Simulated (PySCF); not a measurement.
AgCl (SMILES [Cl][Ag]), singlet, geometry from GFN2-xTB (such geometries of metal compounds can be far from the true shape) (core potentials on Ag).

The PySCF input:
```python
from pyscf import gto, scf, dft
from pyscf.prop import polarizability

mol = gto.Mole()
mol.atom = '''
    Ag   -0.000000   -0.000000   -0.587250
    Cl    0.000000    0.000000    1.623574
'''
mol.basis = 'def2-svp'
mol.ecp = {'Ag': 'def2-svp'}
mol.charge = 0
mol.spin = 0
mol.verbose = 4
mol.build()

mf = dft.RKS(mol)
mf.xc = 'pbe'
mf.kernel()
alpha = mf.Polarizability().polarizability()[2, 2]
print('alpha_zz =', alpha)
```

**Question.** What dipole moment does PySCF with PBE/def2-SVP, polarisability give?

**Answer.** 4.28 D

**Question.** What is the computed total energy (PBE/def2-SVP, polarisability)?

**Answer.** -606.8578 Eh

**Question.** What is the computed HOMO-LUMO gap (PBE/def2-SVP, polarisability)?

**Answer.** 2.37 eV

**Question.** What HOMO energy does PBE/def2-SVP, polarisability give?

**Answer.** -6.22 eV

**Question.** Give the polarisability along z at the level PBE/def2-SVP, polarisability.

**Answer.** 48.3 bohr³

**Question.** Give the nuclear repulsion energy at the level PBE/def2-SVP, polarisability.

**Answer.** 77.3125 Eh
